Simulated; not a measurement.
cis-Fe(H2O)2(hfac)2 (C10H6F12FeO6). The state is a quintet with charge 0. Geometry PBE-D4/def2-SVP; atoms count from 1.

Cartesian coordinates in Å:
```
Fe 0.187 -0.423 0.333
O 0.589 -2.555 0.874
H 0.983 -2.376 1.755
H 1.381 -2.643 0.299
O 1.092 -0.319 2.477
H 0.183 -0.149 2.821
H 1.593 0.499 2.657
O -1.133 -0.757 -1.092
C -2.396 -0.878 -1.000
C -3.102 -1.119 -2.347
F -2.649 -2.256 -2.911
F -2.848 -0.101 -3.193
F -4.443 -1.225 -2.211
C -3.168 -0.802 0.181
C -2.585 -0.563 1.433
C -3.473 -0.481 2.684
F -3.288 0.703 3.308
F -3.135 -1.459 3.553
F -4.785 -0.607 2.401
O -1.337 -0.401 1.678
H -4.254 -0.922 0.115
O 2.057 -0.807 -0.410
C 2.869 0.024 -0.944
C 4.141 -0.632 -1.509
F 4.788 -1.300 -0.527
F 4.998 0.266 -2.037
F 3.818 -1.521 -2.470
C 2.708 1.415 -1.043
C 1.554 2.062 -0.553
C 1.434 3.592 -0.682
F 1.361 4.150 0.548
F 0.317 3.921 -1.356
F 2.490 4.139 -1.323
O 0.557 1.511 0.013
H 3.494 2.011 -1.520
```

Single mean-field runs in def2-TZVP are fitted with def2-universal-jkfit.

(1) Estimate the Mulliken populations of the heavy atoms from the PBE0/def2-TZVP orbitals of the program.

(2) Where does the spin sit?

(3) And the Mayer bond orders between heavy atoms (over 0.3)?

Answers

(1) 
| atom | charge (e) | spin (α − β) | d electrons |
| --- | --- | --- | --- |
| Fe1 | 0.77 | 3.87 | 6.33 |
| O2 | -0.58 | 0.02 | – |
| O5 | -0.62 | 0.01 | – |
| O8 | -0.43 | 0.06 | – |
| C9 | 0.36 | -0.04 | – |
| C10 | 0.45 | 0.01 | – |
| F11 | -0.15 | 0.00 | – |
| F12 | -0.14 | 0.00 | – |
| F13 | -0.16 | 0.00 | – |
| C14 | -0.46 | 0.02 | – |
| C15 | 0.37 | -0.04 | – |
| C16 | 0.43 | 0.01 | – |
| F17 | -0.15 | 0.00 | – |
| F18 | -0.15 | 0.00 | – |
| F19 | -0.15 | 0.00 | – |
| O20 | -0.51 | 0.03 | – |
| O22 | -0.48 | 0.03 | – |
| C23 | 0.33 | -0.03 | – |
| C24 | 0.44 | 0.01 | – |
| F25 | -0.15 | 0.00 | – |
| F26 | -0.15 | 0.00 | – |
| F27 | -0.15 | 0.00 | – |
| C28 | -0.43 | 0.02 | – |
| C29 | 0.31 | -0.03 | – |
| C30 | 0.45 | 0.01 | – |
| F31 | -0.15 | 0.00 | – |
| F32 | -0.14 | 0.00 | – |
| F33 | -0.16 | 0.00 | – |
| O34 | -0.41 | 0.05 | – |
Mulliken values depend strongly on the basis.

(2) Summed by element: Fe 3.87, O 0.20, H 0.00, C -0.06, F 0.00, of 4 unpaired in all. Largest on single atoms: Fe1 3.87, O8 0.06, O34 0.05.

(3) Fe1–O8 0.48 (1.97 Å); Fe1–O20 0.39 (2.03 Å); Fe1–O22 0.38 (2.05 Å); Fe1–O34 0.45 (1.99 Å); O8–C9 1.43 (1.27 Å); C9–C10 1.02 (1.54 Å); C9–C14 1.28 (1.41 Å); C10–F11 1.16 (1.35 Å); C10–F12 1.16 (1.35 Å); C10–F13 1.14 (1.35 Å); C14–C15 1.37 (1.40 Å); C15–C16 1.01 (1.54 Å); C15–O20 1.37 (1.28 Å); C16–F17 1.15 (1.35 Å); C16–F18 1.15 (1.35 Å); C16–F19 1.15 (1.35 Å); O22–C23 1.43 (1.28 Å); C23–C24 1.02 (1.54 Å); C23–C28 1.36 (1.40 Å); C24–F25 1.15 (1.35 Å); C24–F26 1.15 (1.35 Å); C24–F27 1.16 (1.35 Å); C28–C29 1.29 (1.41 Å); C29–C30 1.02 (1.54 Å); C29–O34 1.46 (1.27 Å); C30–F31 1.14 (1.35 Å); C30–F32 1.17 (1.35 Å); C30–F33 1.14 (1.35 Å).
